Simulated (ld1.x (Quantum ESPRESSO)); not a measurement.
# Before and after: TM potential for U (Z = 92)

| Property | Result |
| --- | --- |
| Element | U |
| Generator | ld1.x (Quantum ESPRESSO) 7.5 |
| Type | norm-conserving Troullier–Martins (Kleinman–Bylander form) |
| Functional | PBE |
| Relativity | fully relativistic |
| Frozen core | [Xe] 4f14 5d10 6s2 |
| Valence charge | 12 |
| Reference configuration | 5f3 6p6 6d1 7s2 7p0 |
| Partial waves | 6p (bound): rc 2.20 bohr; 6d (bound): rc 2.75 bohr; 5f (bound): rc 1.70 bohr; 7s (bound): rc 2.70 bohr |
| Local potential | the s channel |
| Core correction | none |

Open shells are filled in proportion to 2j + 1 (rel_dist='average').

Change: wave 6d (bound): rc 2.75 bohr becomes 6d (bound): rc 3.94 bohr.

Cutoffs: the cutoffs (Ry, on a coarse ladder) from which the occupation-weighted sum of valence levels, in a spherical-Bessel basis at the reference potential, stays within 10 and 1 mRy of its value at 400 Ry; they do not see the model core or the augmentation charge, which bear on the density cutoff. Errors are all-electron minus pseudo energies relative to the spin-unpolarised reference configuration.

Task: What does the change do?

Result: Of the 7 tests that both files solve, the error grows in 2 and shrinks in 0 by more than 15 % and 0.3 meV (median size 43.0 → 41.9 meV); neither file shows a bound ghost.

| quantity | base | changed |
| --- | --- | --- |
| bound ghosts | none | none |
| error for 5f3 6p6 6d1 7s1 7p0, meV [ΔE 6.72 eV] | +2.3 | +2.2 |
| error for 5f3 6p6 6d1 7s0 7p0, meV [ΔE 18.76 eV] | -0.5 | -1.5 |
| error for 5f3 6p6 6d0 7s0 7p0, meV [ΔE 36.88 eV] | +11 | +16 |
| error for 5f4 6p6 6d1 7s0 7p0, meV [ΔE 8.14 eV] | -277 | -277 |
| error for 5f3 6p6 6d1 7s0 7p1, meV [ΔE 10.62 eV] | -413 | -413 |
| error for 5f2 6p6 6d2 7s1 7p0, meV [ΔE 9.12 eV] | -65 | -68 |
| error for 5f2 6p6 6d1 7s2 7p0, meV [ΔE 8.29 eV] | +43 | +42 |

Timing: of two timed runs behind this, the shorter took 4 s of wall time and the longer 4.1 s, on one thread (processor not recorded).
